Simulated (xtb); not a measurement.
Cl6W, charge -1, doublet, geometry from GFN2-xTB (such geometries of metal compounds can be far from the true shape) (the multiplicity is a formal guess); GFN2-xTB with ALPB(water) (xtb).

Starting point, a job that works:

Input for xtb:
```
$ xtb mol.xyz --gfn 2 --chrg -1 --uhf 1 --alpb water --json

# file mol.xyz
7

W      0.00000000     0.00000000    -0.00000000
Cl     2.07455780     0.87757364    -0.67268302
Cl     0.67918632     0.11721468     2.24753079
Cl    -0.67918632    -0.11721468    -2.24753079
Cl    -2.07455780    -0.87757364     0.67268302
Cl    -0.87255021     2.17774040     0.15010296
Cl     0.87255021    -2.17774040    -0.15010296
```

It converges to -30.41330 Eh.

Edit:
```diff
-Cl    -0.67918632    -0.11721468    -2.24753079
+Cl   -0.67918632   -0.11721468
```

**Question.** Predict the outcome of the edited job.

**Answer.** The z coordinate of atom 4 was lost. The program stops before any SCF cycle: `-1- Error: Could not parse coordinates from xyz file`.

Edit:
```diff
 7
-
```

**Question.** What does the program do after this edit?

**Answer.** The XYZ file lacks its comment line. The program stops before any SCF cycle: `-1- Error: Atom number missmatch in xyz file`.

Edit:
```diff
-Cl    -0.67918632    -0.11721468    -2.24753079
+Cl   -0,67918632   -0.11721468   -2.24753079
```

**Question.** What happens when this is run?

**Answer.** A coordinate of atom 4 has a decimal comma. The run ends without an error, but with the wrong result: -30.39861 Eh against -30.41330 Eh for the correct input (9.22 kcal/mol). Signs: gap 0.03 eV in place of 0.00 eV; gradient norm 0.041 Eh/bohr in place of 0.001 Eh/bohr.

Edit:
```diff
-$ xtb mol.xyz --gfn 2 --chrg -1 --uhf 1 --alpb water --json
+$ xtb mol.xyz --gfn 2 --chrg -1 --uhf 2 --alpb water --json
```

**Question.** Predict the outcome of the edited job.

**Answer.** --uhf was given the multiplicity, not the number of unpaired electrons. The program accepts it and gives the same energy as the correct input, -30.41330 Eh, so here the slip does no harm.
